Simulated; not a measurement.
PBE against PBE0 for Ga(Me)2 (SMILES [CH3][Ga][CH3]). Each level is taken at its own relaxed geometries (where no basis is named, def2-TZVP; DFT functionals carry a dispersion term only where D3 is named).

The structure compared is the lowest at PBE0 among those that both levels reach and that pass the checks made (modes over 15 cm⁻¹, clear bonding, no singlet with degenerate open orbitals and, where defined, T1 under 0.022 for singlets or 0.03 for open shells and <S²> within 0.1 of the pure value). Its geometry at PBE0:

```xyz
9

Ga     0.6440    -0.4365     0.7053
C      1.3200     0.1063    -1.0958
H      2.3638    -0.1598    -1.2576
H      1.2108     1.1909    -1.1987
H      0.7049    -0.3683    -1.8667
C     -1.2840    -0.1308     1.1352
H     -1.8948    -0.7266     0.4492
H     -1.5247     0.9241     0.9699
H     -1.5402    -0.3993     2.1592
```
Charge 0, spin multiplicity 2.

```json
[
 {"quantity": "quartet above doublet (kcal/mol)", "PBE": "79.4", "r2SCAN": "76.4", "B3LYP (VWN5)": "-", "PBE0": "79.7", "PBE − PBE0": "-0.3"},
 {"quantity": "mean C–Ga bond of the doublet (Å)", "PBE": "2.019", "r2SCAN": "1.997", "B3LYP (VWN5)": "2.023", "PBE0": "1.999", "PBE − PBE0": "+0.020"},
 {"quantity": "mean C–H bond of the doublet (Å)", "PBE": "1.100", "r2SCAN": "1.093", "B3LYP (VWN5)": "1.092", "PBE0": "1.093", "PBE − PBE0": "+0.007"},
 {"quantity": "highest mode of the doublet (cm⁻¹)", "PBE": "3082", "r2SCAN": "3144", "B3LYP (VWN5)": "3128", "PBE0": "3160", "PBE − PBE0": "-78"},
 {"quantity": "harmonic zero-point energy of the doublet (kcal/mol)", "PBE": "42.44", "r2SCAN": "43.46", "B3LYP (VWN5)": "43.48", "PBE0": "43.75", "PBE − PBE0": "-1.30"}
]
```

A dash: that level gave no like point that passes the checks.

Energy differences are electronic, without zero-point terms. Open shells are unrestricted. Only some starts were tried; other isomers or loose complexes may lie lower. Modes are matched by rank, not by symmetry. The multiplicity alone is fixed; the levels may sit in different spatial states. 

PBE0 is itself an approximate functional, so these are differences between two approximations. Differences are taken before rounding.
Like structures have the same bonds, angles within 12° and torsions within 30°; open shells and d-metal species must also agree within 0.045 Å and 12 % in the top mode, and such a diatomic may not be both longer by over 0.015 Å and stiffer by over 3 % at one level, to screen out the grossest mismatches of electronic state.
Bonds are judged by distance (1.2 times the sum of covalent radii, 1.32 for bridging hydrogen, 1.5 where pieces are held stiffly; atoms across a flat four-ring of two O, N, S or halogen bridges, and doubly bridged s-block atoms, are not joined).
